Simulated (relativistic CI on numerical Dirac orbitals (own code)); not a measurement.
Cn LXXVII: computed level list

Computed by Dirac-Coulomb-Breit CI, orbitals from a KLI potential per configuration, QED by a radiative potential, unscaled Slater integrals (own radial code, finite nucleus).

CI space (outside the closed core [Ar] 3d10): 4s²4p⁶, 4s²4p⁵4d, 4s²4p⁵4f, 4s4p⁶4d, 4s4p⁶4f, 4s²4p⁵5s, 4p⁶4d², 4p⁵4d³, 4p⁵4d²4f, 4p⁵4d²5s, 4p⁶4f², 4p⁵4d4f², 4p⁵4f³, 4p⁵4f²5s. Double excitations out of closed p, d and f shells are left out; levels of such configurations are missing from the list, as are those of other unlisted configurations, and high levels can miss mixing partners.

```
No.  Configuration  Term  J   E (eV)    %  Next component (%)  Landé g
  1         4s²4p⁶    ¹S  0     0.00  100                             
  2       4s²4p⁵4d   ³P°  0   291.56  100                             
  3       4s²4p⁵4d   ³P°  1   303.00   61              36 ³D°    1.111
  4       4s²4p⁵4d   ³F°  3   304.95   54              39 ¹F°    1.054
  5       4s²4p⁵4d   ³D°  2   307.82   53              19 ¹D°    1.056
  6       4s²4p⁵4d   ³F°  4   463.56  100                        1.236
  7       4s²4p⁵4d   ¹D°  2   468.20   47              42 ³P°    1.196
  8       4s²4p⁵4d   ³D°  3   477.59   71              27 ¹F°    1.223
  9       4s²4p⁵4d   ¹P°  1   509.54   59              24 ³P°    1.025
 10       4s²4p⁵4f    ³D  1   812.06  100                        0.488
 11       4s²4p⁵4f    ³G  4   821.27   54               42 ¹G    1.023
 12       4s²4p⁵4f    ³D  2   822.95   52               44 ³F    0.926
 13       4s²4p⁵4f    ³F  3   827.57   51               23 ³G    0.986
 14       4s²4p⁵4f    ³G  5   870.20  100                        1.187
 15       4s²4p⁵4f    ¹F  3   876.25   44               41 ³D    1.128
 16       4s²4p⁵4f    ³F  4   882.52   71               24 ¹G    1.167
 17       4s²4p⁵4f    ¹D  2   882.91   62               26 ³D    0.996
 18       4s²4p⁵4d   ³F°  2  1230.99   74              20 ¹D°    0.751
 19       4s²4p⁵4d   ³D°  1  1264.53   47              38 ¹P°    0.824
 20       4s²4p⁵4d   ³P°  2  1397.91   47              36 ³D°    1.274
 21       4s²4p⁵4d   ³F°  3  1402.36   44              34 ¹F°    1.096
 22        4s4p⁶4d    ³D  1  1474.56  100                        0.486
 23        4s4p⁶4d    ³D  2  1481.39   66               34 ¹D    1.093
 24        4s4p⁶4d    ³D  3  1637.46   99                        1.317
 25        4s4p⁶4d    ¹D  2  1652.30   66               34 ³D    1.044
 26       4s²4p⁵4f    ³G  3  1749.57   73               19 ¹F    0.812
 27       4s²4p⁵4f    ³F  2  1762.65   44               34 ¹D    0.878
 28       4s²4p⁵4f    ³D  3  1805.30   53               30 ³F    1.192
 29       4s²4p⁵4f    ³G  4  1806.27   41               33 ¹G    1.070
 30       4s²4p⁵5s   ³P°  2  1934.51  100                        1.487
 31       4s²4p⁵5s   ¹P°  1  1938.77   66              34 ³P°    1.152
 32        4s4p⁶4f   ³F°  2  1992.38  100                        0.655
 33        4s4p⁶4f   ³F°  3  1996.14   67              33 ¹F°    1.041
 34        4s4p⁶4f   ³F°  4  2044.94  100                        1.237
 35        4s4p⁶4f   ¹F°  3  2052.36   67              33 ³F°    1.017
 36       4s²4p⁵5s   ³P°  0  2869.32  100                             
 37       4s²4p⁵5s   ³P°  1  2871.10   66              34 ¹P°    1.316
 38         4p⁶4d²    ³F  2  2959.66   69               26 ¹D    0.775
 39         4p⁶4d²    ³P  0  2976.95   63               36 ¹S         
 40         4p⁶4d²    ³F  3  3122.47  100                        1.070
 41         4p⁶4d²    ³P  2  3129.91   50               26 ¹D    1.158
 42         4p⁶4d²    ¹G  4  3132.81   77               23 ³F    1.043
 43         4p⁶4d²    ³P  1  3133.02  100                        1.488
 44     4p⁵4d³(2D)   ³D°  2  3252.68   28              16 ⁵F°    1.072
 45     4p⁵4d³(2D)   ³P°  1  3258.66   25              23 ³D°    1.037
```

Energies count from the lowest computed level; ° marks odd parity. Percentages are summed over parent terms; the parents shown are those of the largest component, closed shells are left out there.

The mean weight of the leading LS term, summed over parents, in these 45 levels is 69 %, and that of the leading jj configuration (from the same eigenvectors) 100 %, so jj coupling describes them better and the LS labels are nominal.

At this charge energies of transitions that change n are usually good to better than 1 %, and those within a shell (Δn = 0) to a few per cent.

LS names give the leading component of a level, which can be under half, so a name can repeat, a term be missing and a line seem to break the LS rules.

Timing: the calculation behind this took 2.6 s of wall time on one thread of AMD EPYC 7R43 (Zen 3). The host was shared with other jobs.
